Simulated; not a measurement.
C₃H₈Cl₃NTi, SMILES `CC(C)[NH][Ti]([Cl])([Cl])[Cl]`, one more setting.

```yaml
crystal:
  periodic: [false, false, false]
  atoms:
    - {symbol: C, position_ang: [1.365937, 0.516807, -0.524966]}
    - {symbol: C, position_ang: [0.619665, -0.090295, 0.647887]}
    - {symbol: C, position_ang: [0.798261, -1.600151, 0.708734]}
    - {symbol: N, position_ang: [-0.798806, 0.242085, 0.589133]}
    - {symbol: Ti, position_ang: [-1.923931, 0.955812, -0.666467]}
    - {symbol: Cl, position_ang: [-1.320126, 3.022237, -1.108071]}
    - {symbol: Cl, position_ang: [-1.779004, -0.253438, -2.496548]}
    - {symbol: Cl, position_ang: [-3.926544, 0.863087, 0.207904]}
    - {symbol: H, position_ang: [2.430431, 0.290700, -0.444047]}
    - {symbol: H, position_ang: [1.006836, 0.102864, -1.471232]}
    - {symbol: H, position_ang: [1.248503, 1.601223, -0.552348]}
    - {symbol: H, position_ang: [1.017913, 0.349544, 1.572632]}
    - {symbol: H, position_ang: [0.410722, -2.062371, -0.202238]}
    - {symbol: H, position_ang: [1.856490, -1.854114, 0.804635]}
    - {symbol: H, position_ang: [0.269441, -2.029472, 1.563210]}
    - {symbol: H, position_ang: [-1.298889, -0.077117, 1.415882]}
basis:
  gaussian: {orbitals: 6-31G}
total_charge: -1
magnetization: {spin_polarized: false, initial_magnetization: 1}
hamiltonian: {xc: {name: PBE0}, dispersion: d3bj}
accuracy: high
output: {forces: true}
```

```sh
$ dft run in.yaml --threads 5 --pin off --events-out ev --progress --plain --max-ram 66560MiB --backend cpu
```

Shortened log:

```
Functional definition: PBE0
3165 factors; integrals over basis functions are off by at most 1.6e-8 eV
mean field evaluation 1: about -65388.7367 eV, gradient 5.0e1 eV
mean field evaluation 2: about -65389.0657 eV, gradient 5.0e1 eV
mean field evaluation 4: about -65383.6443 eV, gradient 4.8e1 eV
mean field evaluation 8: about -65394.7341 eV, gradient 2.1e0 eV
mean field evaluation 16: about -65394.7546 eV, gradient 6.3e-3 eV
mean field evaluation 32: about -65394.7546 eV, gradient 2.6e-5 eV
mean field -65394.75459972 eV, -2403.2129053829 hartree, gradient 8.9e-8 eV, S^2 0.750000; 6 other end points of the search recorded, 0 dependent functions left out
reference -65394.75460459 eV, -2403.2129055619 hartree; 54, 53 occupied and 66, 67 virtual orbitals, 3165 factors
Total energy: -65395.26436233 eV, -2403.2316388134 hartree
Atom 0 at     1.365937     0.516807    -0.524966 Å, force     0.172593    -0.006113    -0.098241 eV/Å
Atom 1 at     0.619665    -0.090295     0.647887 Å, force    -0.478607     0.136557     0.229039 eV/Å
Atom 2 at     0.798261    -1.600151     0.708734 Å, force     0.287225    -0.155548    -0.028873 eV/Å
Atom 3 at    -0.798806     0.242085     0.589133 Å, force     0.643094    -0.520998     0.864372 eV/Å
Atom 4 at    -1.923931     0.955812    -0.666467 Å, force     0.544289     0.030688    -0.130261 eV/Å
Atom 5 at    -1.320126     3.022237    -1.108071 Å, force     0.596075     2.243209    -0.385656 eV/Å
Atom 6 at    -1.779004    -0.253438    -2.496548 Å, force     0.102240    -1.370828    -1.906905 eV/Å
Atom 7 at    -3.926544     0.863087     0.207904 Å, force    -2.270206    -0.123254     1.032448 eV/Å
Atom 8 at     2.430431     0.290700    -0.444047 Å, force     0.235156    -0.042140    -0.004979 eV/Å
Atom 9 at     1.006836     0.102864    -1.471232 Å, force    -0.111238    -0.004928    -0.062264 eV/Å
Atom 10 at     1.248503     1.601223    -0.552348 Å, force    -0.107692     0.078249    -0.005085 eV/Å
Atom 11 at     1.017913     0.349544     1.572632 Å, force     0.317568     0.013231     0.176750 eV/Å
Atom 12 at     0.410722    -2.062371    -0.202238 Å, force    -0.094982     0.019393    -0.092445 eV/Å
Atom 13 at     1.856490    -1.854114     0.804635 Å, force     0.217867    -0.152792     0.025112 eV/Å
Atom 14 at     0.269441    -2.029472     1.563210 Å, force    -0.104935    -0.016155     0.099289 eV/Å
Atom 15 at    -1.298889    -0.077117     1.415882 Å, force     0.051553    -0.128570     0.287702 eV/Å
Dipole moment:     0.887931    -0.519082     0.611171 e Å
```

Hardware: 5 threads of an AMD EPYC 7R13 on a shared host. Wall time 41 s, peak host memory 1.3 GiB.
